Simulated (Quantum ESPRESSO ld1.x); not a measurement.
The uranium ion U3+, configuration [Rn] 5f3.

Method: Dirac Kohn-Sham, LDA (Slater exchange, Perdew-Zunger correlation), spin-unpolarised, spherical densities, point nucleus; open shells are shared between the two j in proportion to 2j + 1; computed with ld1.x of Quantum ESPRESSO 7.5.

Energy parts (hartree):
| part | energy |
|---|---|
| total | -28067.40 |
| kinetic | 34436.60 |
| electron-nucleus | -72437.38 |
| Hartree | 10397.23 |
| exchange-correlation | -463.85 |

Orbitals (lengths in bohr, moments of r in powers of bohr; r(max) is where P^2 peaks):
| orbital | occ. | eigenvalue (hartree) | r(max) |
|---|---|---|---|
| 1s1/2 | 2 | -4254.5629 | 0.0081 |
| 2s1/2 | 2 | -795.2868 | 0.049 |
| 2p1/2 | 2 | -766.9110 | 0.035 |
| 2p3/2 | 4 | -626.3122 | 0.044 |
| 3s1/2 | 2 | -201.3491 | 0.137 |
| 3p1/2 | 2 | -188.4629 | 0.127 |
| 3p3/2 | 4 | -156.0708 | 0.144 |
| 3d3/2 | 4 | -135.6656 | 0.112 |
| 3d5/2 | 6 | -129.0927 | 0.116 |
| 4s1/2 | 2 | -51.8860 | 0.305 |
| 4p1/2 | 2 | -46.0893 | 0.301 |
| 4p3/2 | 4 | -37.6349 | 0.336 |
| 4d3/2 | 4 | -28.4024 | 0.323 |
| 4d5/2 | 6 | -26.8482 | 0.334 |
| 4f5/2 | 6 | -14.7039 | 0.284 |
| 4f7/2 | 8 | -14.2990 | 0.287 |
| 5s1/2 | 2 | -12.1851 | 0.633 |
| 5p1/2 | 2 | -9.9327 | 0.653 |
| 5p3/2 | 4 | -7.9205 | 0.725 |
| 5d3/2 | 4 | -4.6309 | 0.785 |
| 5d5/2 | 6 | -4.3332 | 0.811 |
| 6s1/2 | 2 | -2.5892 | 1.35 |
| 6p1/2 | 2 | -1.9330 | 1.47 |
| 6p3/2 | 4 | -1.5930 | 1.67 |
| 5f5/2 | 1.28571 | -0.9650 | 1.06 |
| 5f7/2 | 1.71429 | -0.9327 | 1.07 |

The highest occupied level is 5f7/2 at -25.381 eV. Summed over all electrons, <r^2> = 52.07 bohr^2, which gives a Langevin (diamagnetic) susceptibility term of -41.2 x 10^-6 cm^3/mol.

The calculation behind this needed 1.4 s on one thread (processor not recorded).
